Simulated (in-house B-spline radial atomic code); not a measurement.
## Ionising neutral thorium with different functionals

Computed with a B-spline radial code for spherical atoms: four-component Dirac-Coulomb Hamiltonian, Fermi nucleus of rms radius 5.7848 fm, spin-restricted, spherical fractional occupations for the functionals, and exact exchange of hybrids averaged over the configuration. The ionisation energy is the difference of two self-consistent energies, [Rn] 6d2 7s2 → [Rn] 6d1 7s2, without Breit or QED terms; ε is the level of the shell that loses the electron (mean over j). The electron is taken from both j subshells in proportion to 2j + 1, so the result is a j average, not the step between ground levels.

```csv
method,rung,ΔSCF (eV),-ε(6d) (eV)
BHandHLYP,global hybrid,?,?
B97-1,global hybrid,6.05,3.73
wB97X,range-separated hybrid,5.90,5.86
LC-wPBE,range-separated hybrid,?,?
```

**Question.** What does LC-wPBE give?

**Answer.** ΔSCF 5.96 eV, and -ε(6d) = 6.11 eV.

**Question.** What does BHandHLYP give?

**Answer.** ΔSCF 5.90 eV, and -ε(6d) = 4.66 eV.

**Question.** Among the functionals, which spreads more, the ΔSCF values or the orbital energies?

**Answer.** The orbital energies: ΔSCF values span about 0.16 eV and the orbital energies 2.37 eV; here energy differences depend much less on the functional than eigenvalues do.

**Question.** How do they compare with the NIST value?

**Answer.** NIST lists 6.307 eV (measured, ground level to ground level). Errors run from -0.41 to -0.25 eV; B97-1 is closest (-0.25 eV), but part of that can be cancellation, since the calculations leave out Breit-QED terms, spin polarisation, the choice among j levels, multiplet and fine-structure energies.

Time and hardware: 4 timed runs behind this needed 7 to 33 s of wall time each, on one thread (processor not recorded).
